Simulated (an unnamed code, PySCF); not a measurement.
Molecule: sum formula H₄OBr, net charge 1, singlet state. It need not be the lowest isomer of its formula. 
Geometry from a B3LYP-D3(BJ)/def2-TZVP (unnamed code) optimisation:
```xyz
6

Br     0.4288     0.0921     0.5573
H     -0.3846     1.1198     1.1386
O     -1.3865    -0.3487    -1.8715
H     -1.8017    -1.2320    -1.9015
H     -0.9735    -0.1113    -2.7238
H     -0.7556    -0.2089    -1.0455
```
Charge +1, spin multiplicity 1.

Total electronic energies in hartree. Cores are frozen in the correlated levels unless marked. Spin-orbit coupling is left out. Frozen are the shells of the preceding noble gas and the d and f shells that filled before the atom's block. No relativistic terms. CBS(X,Y): correlation extrapolated as X^-3; Hartree-Fock from the larger set.

```tsv
level	program	energy (Eh)
RI-HF/cc-pVQZ	unnamed code	-2649.41201
TPSS-D3(BJ)/def2-TZVPD	PySCF + dftd3	-2651.44035
r2SCAN-D4/def2-TZVPD	unnamed code + dftd4	[?]
B97M-V/def2-TZVPD	unnamed code	[?]
M06-2X/def2-TZVPD	PySCF	-2651.51790
HSE06-D4/def2-TZVPD	unnamed code + dftd4	[?]
MP2/6-31G*	unnamed code	-2649.29881
CCSD(T)/cc-pVQZ	unnamed code	-2649.92907
CCSD(T)/CBS(cc-pVTZ,cc-pVQZ)	unnamed code	-2649.9560
```

Q: Some entries are withheld; supply them.

A: 
- r2SCAN-D4/def2-TZVPD, energy (Eh): -2651.46660
- B97M-V/def2-TZVPD, energy (Eh): -2651.03139
- HSE06-D4/def2-TZVPD, energy (Eh): -2651.14380
